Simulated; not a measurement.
Ti(NCS)(NMe2)3 (C₇H₁₈N₄STi) was relaxed with PBE-D4 (def2-SVP) in these states: charge -1 doublet, neutral singlet. The geometries follow in no particular order.

A:

Cartesian coordinates in Å:
```
Ti -0.365 -0.231 -0.323
N -1.580 -1.375 -1.472
C -2.315 -2.036 -2.165
S -3.297 -2.935 -3.093
N -0.893 1.657 -0.280
C -0.463 2.623 -1.255
C -1.862 2.182 0.645
H -1.307 3.037 -1.872
H 0.266 2.163 -1.955
H 0.038 3.519 -0.791
H -2.176 1.393 1.361
H -1.466 3.046 1.251
H -2.791 2.569 0.143
N 1.463 -0.347 -1.047
C 1.966 -1.487 -1.764
C 2.504 0.554 -0.633
H 2.488 -1.204 -2.720
H 1.134 -2.169 -2.040
H 2.720 -2.089 -1.180
H 2.077 1.404 -0.056
H 3.285 0.069 0.019
H 3.072 0.998 -1.498
N -0.420 -0.922 1.521
C -0.695 -2.292 1.855
C 0.122 -0.177 2.625
H 0.208 -2.855 2.229
H -1.085 -2.836 0.969
H -1.467 -2.395 2.668
H 0.347 0.868 2.318
H -0.583 -0.115 3.502
H 1.075 -0.615 3.038
```

B:

```xyz
31

Ti   -0.089    0.255    0.372
N    -0.472    1.352    1.973
C    -0.706    2.025    2.953
S    -1.012    2.910    4.245
N     1.518    0.794   -0.473
C     1.615    2.221   -0.722
C     2.692    0.040   -0.848
H     2.463    2.688   -0.165
H     0.686    2.739   -0.395
H     1.761    2.446   -1.806
H     2.547   -1.035   -0.626
H     2.911    0.137   -1.940
H     3.606    0.390   -0.307
N    -1.474    0.392   -0.913
C    -2.807    0.172   -0.382
C    -1.440    0.748   -2.313
H    -3.453    1.078   -0.479
H    -2.760   -0.079    0.701
H    -3.329   -0.670   -0.899
H    -0.395    0.901   -2.646
H    -1.888   -0.053   -2.951
H    -2.015    1.683   -2.522
N     0.092   -1.578    0.813
C     1.002   -1.839    1.914
C    -0.571   -2.752    0.294
H     0.483   -2.301    2.788
H     1.463   -0.892    2.274
H     1.833   -2.523    1.615
H    -1.248   -2.476   -0.537
H     0.163   -3.499   -0.096
H    -1.173   -3.274    1.078
```

Problem. Judge from the bond lengths which geometry belongs to which state (an estimate).

Solution. A is the charge -1 doublet (Ti1–C24 3.016 Å, Ti1–C15 3.014 Å, Ti1–C6 3.004 Å); B is the neutral singlet (Ti1–C24 2.820 Å, Ti1–C15 2.822 Å, Ti1–C6 2.823 Å).

At PBE-D4/def2-SVP the highest occupied level of the relaxed charge -1 doublet lies above zero (up to 1.61 eV). By energy differences its removal costs 0.96 eV (each at its own geometry, to the charge 0 singlet, at PBE0-D4/def2-TZVP).

Cost: of two timed runs behind this (PBE-D4/def2-SVP relaxation; inputs of 31 atoms), the shorter needed 38 s of wall time and the longer 82 s, on one NVIDIA H100 GPU, with 2 threads of AMD EPYC 7R13. Launch command: `dft run in.yaml --threads 2 --pin off --events-out ev --progress --plain --max-ram 31744MiB --backend cuda --devices 0, --max-vram 18GiB`. The hosts and some GPUs were shared, so the times are rough. The program was a development build.
